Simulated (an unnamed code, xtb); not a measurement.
One start relaxed at several levels (xtb for GFN2-xTB, else the unnamed code in def2-TZVP; the unnamed code runs restricted): H8Si4, drawn as [SiH3]/[SiH]=[SiH]/[SiH3].

```xyz
12

Si    -0.7721     0.3868    -0.5297
Si     0.7721    -0.3868     0.5297
Si     0.4467    -2.1848     1.8123
Si    -0.4467     2.1848    -1.8123
H     -2.1019    -0.2357    -0.4525
H      2.1019     0.2357     0.4525
H     -0.9588    -2.6051     1.7115
H      1.3204    -3.2758     1.3560
H      0.7618    -1.8524     3.2095
H     -1.3204     3.2758    -1.3560
H      0.9588     2.6051    -1.7115
H     -0.7619     1.8525    -3.2095
```
Charge 0, spin multiplicity 1.

The start has about C2h symmetry, which a relaxation tends to keep; saddle points are then followed down their imaginary modes, and whether a run stops on one can hang on numerical noise. Bonds are judged by distance (1.2 times the sum of covalent radii, 1.32 for bridging hydrogen, 1.5 where pieces are held stiffly; atoms across a flat four-ring of two O, N, S or halogen bridges, and doubly bridged s-block atoms, are not joined).

| level | first stationary point | lowering from it (kcal/mol) | final structure | point group | Si–Si bonds (Å) | Si–H bonds (Å) | lowest mode (cm⁻¹) | rough cost (core-s, shared machine) |
|---|---|---|---|---|---|---|---|---|
| GFN2-xTB | minimum | 0.0 | same bonds | Ci | 2.226 to 2.302 | 1.466 to 1.488 | 28 | - |
| PBE-D3(BJ) | first-order saddle, 62i cm⁻¹ | 0.0 | same bonds | Ci | ? | ? | 55 | 700 |

Estimate the withheld PBE-D3(BJ) entries.


- PBE-D3(BJ), Si–Si bonds (Å): 2.165 to 2.325
- PBE-D3(BJ), Si–H bonds (Å): 1.495 to 1.497

GFN2-xTB: Another start of this set ends 7.79 kcal/mol lower at this level ([SiH2]1[SiH2][SiH2][SiH2]1; D4h).
PBE-D3(BJ): Another start of this set ends 29.3 kcal/mol lower at this level ([SiH2]1[SiH2][SiH2][SiH2]1; D2d).
